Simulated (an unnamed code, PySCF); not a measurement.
Energy difference R1 → P1 + P2, each structure at its B3LYP-D3(BJ)/def2-TZVP stationary point, reached from a drawn start (curvature not checked).
R1, Cl4H3NTi (SMILES N.[Cl][Ti]([Cl])([Cl])[Cl]) (charge 0, multiplicity 1):
```xyz
9

Ti     0.00003    -0.00002    -1.00165
N      0.00003     0.00002     1.30546
H      0.44514     0.83995     1.66124
H     -0.94995    -0.03443     1.66120
H      0.50483    -0.80543     1.66128
Cl    -0.00008     0.00001    -3.21375
Cl     2.20151     0.07671    -0.69127
Cl    -1.16718     1.86815    -0.69120
Cl    -1.03422    -1.94495    -0.69120
```
P1, Cl3H2NTi (SMILES [NH2][Ti]([Cl])([Cl])[Cl]) (charge 0, multiplicity 1):
```xyz
7

Ti    -0.393    -0.343    -0.416
N      0.714     0.568     0.757
H      1.658     0.861     0.537
H      0.435     0.875     1.680
Cl     0.898    -1.549    -1.719
Cl    -1.520     1.108    -1.638
Cl    -1.793    -1.519     0.799
```
P2, HCl (SMILES Cl) (charge 0, multiplicity 1):
```xyz
2

Cl     0.0000     0.0000     0.6410
H      0.0000     0.0000    -0.6410
```

P less R. No zero-point or thermal terms; no spin–orbit coupling. One arrangement of each flexible species, with no search for the lowest. No counterpoise correction.

Correlated levels freeze the cores. CBS: X⁻³ extrapolation of the correlation energy, Hartree–Fock from the larger set.

Codes used: the unnamed code with Gaussian orbitals; PySCF for the D3/D4 terms. All values are computed, each at the level named.

Problem. Give the reaction energy at the level MP2/CBS(def2-TZVPPD, def2-QZVPPD) + ΔCCSD(T)/def2-SVPD.

Solution. 1.55 eV

Problem. Give the reaction energy at the level CAM-B3LYP/def2-TZVPPD.

Solution. 1.30 eV

Problem. What reaction energy does revPBE-D3(BJ)/def2-TZVPPD give?

Solution. 1.49 eV
